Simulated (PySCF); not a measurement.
Someone meant to run PySCF with CCSD/def2-SVP on CF₂ (SMILES F[C]F), singlet, geometry from GFN2-xTB.

PySCF was given this input:
```python
from pyscf import gto, scf, cc

mol = gto.Mole()
mol.atom = '''
    F    -1.029338   -0.228707    0.034055
    C    -0.016846    0.589312    0.034684
    F     1.040569   -0.164168   -0.057178
'''
mol.basis = 'def2-svp'
mol.charge = 0
mol.spin = 0
mol.verbose = 4
mol.build()

mf = scf.RHF(mol)
mf.kernel()

mycc = cc.CCSD(mf, frozen=6)
mycc.kernel()
print('E(CCSD) = %.10f' % mycc.e_tot)
```

The log (banner, timings and long lists left out):

```
PySCF version 2.14.0

[INPUT] verbose = 4
[INPUT] num. atoms = 3
[INPUT] num. electrons = 24
[INPUT] charge = 0
[INPUT] spin (= nelec alpha-beta = 2S) = 0
[INPUT] symmetry False subgroup None
[INPUT] Mole.unit = angstrom
[INPUT] Symbol           X                Y                Z      unit          X                Y                Z       unit  Magmom
[INPUT]  1 F     -1.029338000000  -0.228707000000   0.034055000000 AA   -1.945166909608  -0.432193592771   0.064354623172 Bohr   0.0
[INPUT]  2 C     -0.016846000000   0.589312000000   0.034684000000 AA   -0.031834326294   1.113638281920   0.065543260904 Bohr   0.0
[INPUT]  3 F      1.040569000000  -0.164168000000  -0.057178000000 AA    1.966390423713  -0.310232558418  -0.108050760350 Bohr   0.0

nuclear repulsion = 64.5843896970552
number of shells = 18
number of NR pGTOs = 72
number of NR cGTOs = 42
basis = def2-svp
ecp = {}

******** <class 'pyscf.scf.hf.RHF'> ********
method = RHF
initial guess = minao
damping factor = 0
level_shift factor = 0
DIIS = <class 'pyscf.scf.diis.CDIIS'>
diis_start_cycle = 1
diis_space = 8
diis_damp = 0
SCF conv_tol = 1e-09
SCF conv_tol_grad = None
SCF max_cycles = 50
direct_scf = True
direct_scf_tol = 1e-13
Set gradient conv threshold to 3.16228e-05
Initial guess from minao.
init E= -236.674671313253
  HOMO = -0.266788822484861  LUMO = 0.0272665388406814  gap/eV = 8.00165
cycle= 1 E= -236.375089569324  delta_E=  0.3  |g|= 0.656  |ddm|= 1.83
  HOMO = -0.528612321590619  LUMO = 0.0108328283039381  gap/eV = 14.67905
cycle= 2 E= -236.442064418675  delta_E= -0.067  |g|= 0.371  |ddm|= 0.713
  HOMO = -0.481551147972133  LUMO = 0.0749558956680385  gap/eV = 15.14333
cycle= 3 E= -236.465497297059  delta_E= -0.0234  |g|= 0.0546  |ddm|= 0.247
  HOMO = -0.471639526801728  LUMO = 0.089795704045029  gap/eV = 15.27743
cycle= 4 E= -236.466533669986  delta_E= -0.00104  |g|= 0.0178  |ddm|= 0.0717
  HOMO = -0.474307640084038  LUMO = 0.088614026703695  gap/eV = 15.31788
cycle= 5 E= -236.466744474268  delta_E= -0.000211  |g|= 0.00353  |ddm|= 0.0458
  HOMO = -0.473778521786336  LUMO = 0.0886736848296481  gap/eV = 15.30510
cycle= 6 E= -236.466754042542  delta_E= -9.57e-06  |g|= 0.000672  |ddm|= 0.0103
  HOMO = -0.473743229549267  LUMO = 0.0887700183354418  gap/eV = 15.30677
cycle= 7 E= -236.466754334935  delta_E= -2.92e-07  |g|= 0.000134  |ddm|= 0.00122
  HOMO = -0.473727661694895  LUMO = 0.0887520588248885  gap/eV = 15.30585
cycle= 8 E= -236.466754344704  delta_E= -9.77e-09  |g|= 2.35e-05  |ddm|= 0.000212
  HOMO = -0.473731365503526  LUMO = 0.0887502852717574  gap/eV = 15.30591
cycle= 9 E= -236.466754345003  delta_E= -2.99e-10  |g|= 3.16e-06  |ddm|= 4.46e-05
  HOMO = -0.473730899208994  LUMO = 0.0887506539142278  gap/eV = 15.30590
Extra cycle  E= -236.466754345007  delta_E= -4.72e-12  |g|= 1.08e-06  |ddm|= 4.99e-06
converged SCF energy = -236.466754345007

******** <class 'pyscf.cc.ccsd.CCSD'> ********
CC2 = 0
CCSD nocc = 6, nmo = 36
frozen orbitals 6
max_cycle = 50
direct = 0
conv_tol = 1e-07
conv_tol_normt = 1e-05
diis_space = 6
diis_start_cycle = 0
diis_start_energy_diff = 1e+09
Init t2, MP2 energy = -236.745172911535  E_corr(MP2) -0.278418566527227
Init E_corr(CCSD) = -0.278418566527602
cycle = 1  E_corr(CCSD) = -0.286150858078231  dE = -0.00773229155  norm(t1,t2) = 0.0539992
cycle = 2  E_corr(CCSD) = -0.292784374387247  dE = -0.00663351631  norm(t1,t2) = 0.0216581
cycle = 3  E_corr(CCSD) = -0.29426963879644  dE = -0.00148526441  norm(t1,t2) = 0.0128653
cycle = 4  E_corr(CCSD) = -0.29599507708875  dE = -0.00172543829  norm(t1,t2) = 0.00542352
cycle = 5  E_corr(CCSD) = -0.295826882491186  dE = 0.000168194598  norm(t1,t2) = 0.000988551
cycle = 6  E_corr(CCSD) = -0.295842039162943  dE = -1.51566718e-05  norm(t1,t2) = 0.000270777
cycle = 7  E_corr(CCSD) = -0.295846708636088  dE = -4.66947314e-06  norm(t1,t2) = 8.85146e-05
cycle = 8  E_corr(CCSD) = -0.295844843388044  dE = 1.86524804e-06  norm(t1,t2) = 2.50446e-05
cycle = 9  E_corr(CCSD) = -0.295843766659627  dE = 1.07672842e-06  norm(t1,t2) = 8.61379e-06
cycle = 10  E_corr(CCSD) = -0.295843961744379  dE = -1.95084753e-07  norm(t1,t2) = 1.88681e-06
cycle = 11  E_corr(CCSD) = -0.295843917020732  dE = 4.4723647e-08  norm(t1,t2) = 5.94126e-07
CCSD converged
E(CCSD) = -236.7625982620281  E_corr = -0.2958439170207325
E(CCSD) = -236.7625982620
```

Problem. Find the mistake and give the fix.

Solution. frozen counts orbitals, not electrons: 6 is the number of core electrons, so frozen=6 freezes three valence orbitals along with the three 1s cores. The run ends without an error, but with the wrong result: -236.76260 Eh against -236.96555 Eh for the correct input (127.4 kcal/mol). Mend: give the number of core orbitals, or none as in the mended run.
```diff
-mycc = cc.CCSD(mf, frozen=6)
+mycc = cc.CCSD(mf)
 mycc.kernel()
```
